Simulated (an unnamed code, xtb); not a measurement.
PBE against PBE0 for C3H7Si (SMILES [CH]1CC[SiH2]1), multiplicity 2. Each level is taken at its own relaxed geometries (xtb for GFN2-xTB; the unnamed code for the rest; where no basis is named, def2-TZVP; DFT functionals carry a dispersion term only where D3 is named).

The structure compared is the lowest at PBE0 among those that both levels reach and that pass the checks made (modes over 15 cm⁻¹, clear bonding, no singlet with degenerate open orbitals and, where defined, T1 under 0.022 for singlets or 0.03 for open shells and <S²> within 0.1 of the pure value). Its geometry at PBE0:

```xyz
11

C      0.8306     0.9814    -0.1053
C     -0.6174     0.8807     0.2919
C     -0.8517    -0.6561     0.1547
Si     0.9574    -0.8355    -0.3826
H      1.4049     1.8989    -0.1463
H     -1.2775     1.4692    -0.3603
H     -0.8039     1.2478     1.3107
H     -1.1229    -1.1411     1.0927
H     -1.6016    -0.9177    -0.5923
H      1.8651    -1.6156     0.5107
H      1.2170    -1.3124    -1.7739
```
Charge 0, spin multiplicity 2.

```csv
quantity,GFN2-xTB,PBE,PBE0,PBE − PBE0
mean C–C bond (Å),1.514,1.540,1.533,+0.007
mean C–H bond (Å),1.089,1.100,1.092,+0.008
mean C–Si bond (Å),1.887,1.881,1.869,+0.012
mean Si–H bond (Å),1.467,1.504,1.493,+0.011
highest mode (cm⁻¹),3068,3121,3210,-90
harmonic zero-point energy (kcal/mol),52.22,51.69,53.45,-1.76
```

The ab initio and DFT runs are unrestricted. Only some starts were tried; other isomers or loose complexes may lie lower. Modes are matched by rank, not by symmetry. 

PBE0 is itself an approximate functional, so these are differences between two approximations. Differences are taken before rounding.
Like structures have the same bonds, angles within 12° and torsions within 30°; open shells and d-metal species must also agree within 0.045 Å and 12 % in the top mode, and such a diatomic may not be both longer by over 0.015 Å and stiffer by over 3 % at one level, to screen out the grossest mismatches of electronic state.
GFN2-xTB: This xTB method has no spin polarisation; the multiplicity only sets the occupations.
Bonds are judged by distance (1.2 times the sum of covalent radii, 1.32 for bridging hydrogen, 1.5 where pieces are held stiffly; atoms across a flat four-ring of two O, N, S or halogen bridges, and doubly bridged s-block atoms, are not joined).
